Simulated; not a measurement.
Results of a calculation; reference values are marked as such.
Valence configurations of neutral actinium (all share [Rn]). Level of theory: scalar-relativistic Kohn-Sham, PBEsol, spin-polarised, spherical densities, finite nucleus; open shells are filled with parallel spins first (spin-orbit coupling, left out, can overturn this in heavy ions); Fermi nuclear charge, rms radius 5.6697 fm (a radial shooting solver on a logarithmic mesh with Libxc functionals). Energies are relative to 6d1 7s2; eigenvalues in eV for spin up.

| valence | E (eV) | moment (Bohr magnetons) | e(5f) | e(6d) | e(7p) | e(7s) |
|---|---|---|---|---|---|---|
| 6d1 7s2 | 0.000 | 1 | - | -2.467 | - | -4.143 |
| 6d1.5 7s1.5 | 0.532 | 2 | - | -2.373 | - | -4.139 |
| 6d2 7s1 | 0.853 | 3 | - | -2.232 | - | -4.073 |
| 7s2 7p1 | 1.440 | 1 | - | - | -2.130 | -5.224 |
| 6d2.5 7s0.5 | 1.779 | 3 | - | -2.043 | - | -3.911 |
| 6d0.5 7s1.5 7p1 | 1.869 | 2 | - | -3.683 | -2.104 | -5.195 |
| 6d1.5 7s0.5 7p1 | 2.915 | 3 | - | -3.311 | -1.939 | -4.942 |
| 5f1 6d1.5 7s0.5 | 4.596 | 3 | -0.247 | -3.325 | - | -5.115 |

NIST lists [Rn] 6d1 7s2 as the ground configuration; this level of theory agrees among the configurations tried. The energies are those of spherical high-spin densities, not of single terms. No valid solution was reached for [Rn] 5f0.5 6d0.5 7s2; [Rn] 5f0.5 6d2.5.

Time and hardware: 10 timed runs behind this (2 unconverged or failed) lasted 0.38 to 4.1 s of wall time each (median 0.42 s), on one thread (processor not recorded).
